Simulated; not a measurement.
## Four-centre ligand exchange

Start structure (BH$_{5}$O$_{3}$, singlet), relaxed at PBE0-D4/def2-TZVP:

```xyz
9
angstrom
B -1.0818 -0.0318 0.2475
H -1.3479 0.6910 -0.6672
O -2.0193 -0.7278 0.9413
O 0.2239 -0.1553 0.6098
H 2.6402 1.1956 -1.1949
O 2.4306 0.2630 -1.2699
H -2.9130 -0.5881 0.6238
H 0.3506 -0.7637 1.3457
H 1.7167 0.1172 -0.6361
```

The step: BH₃O₂ ([OH][BH][OH]) + H₂O → BH₃O₃ ([OH][B]([OH])[OH]) + H₂; bonds formed: B1–O6, H2–H5; bonds broken: B1–H2, H5–O6. Computed with an electronic-structure code (basis: def2-TZVPP and def2-QZVPP); correlated methods freeze the cores. Extrapolation: Hartree–Fock as exp(−7.88 √X), correlation as X^−2.97. Energies below are by CCSD(T) at an estimated basis limit (MP2 extrapolated from triple and quadruple zeta, plus CCSD(T) − MP2 in triple zeta).

Task: What are the electronic barrier and the energy of the step, from the start structure to the end structure? (Judge from chemistry; the value comes from the calculation.)

Result: By the calculation: Barrier 37.24 kcal/mol; step energy -20.33 kcal/mol (downhill); reverse barrier, their difference, 57.57 kcal/mol. Barrier and step energy count from the start structure, the reverse barrier from the end structure.

The saddle point: One imaginary mode of 1401i cm⁻¹.
| pair | start (Å) | saddle (Å) | end (Å) |
| --- | --- | --- | --- |
| B1–O6 | 3.84 | 1.59 | 1.37 |
| H2–H5 | 4.05 | 1.07 | 0.75 |
| B1–H2 | 1.20 | 1.41 | 3.81 |
| H5–O6 | 0.96 | 1.20 | 2.73 |

Zero-point energy (harmonic, PBE0-D4): ZPE is 41.80 kcal/mol at the start and 39.39 kcal/mol at the saddle, so the barrier goes from 37.24 to 34.83 kcal/mol.

T1 diagnostic: at most 0.013.

The step is the kind of ligand exchange by which a precursor binds to a hydroxyl group, or is hydrolysed, in atomic layer deposition of oxides.

Labels in which every atom is bracketed show which atoms are joined, not bond orders.

For scale, one of the runs: CCSD(T)/def2-TZVPP, 194 basis functions, launched by `dft run in.yaml --threads 4 --pin off --events-out ev --progress --plain --max-ram 9574MiB`. Time: 31 s of wall clock on 4 CPU threads of an Intel Xeon Platinum 8259CL; the host was shared. Peak host memory: 2.5 GiB.
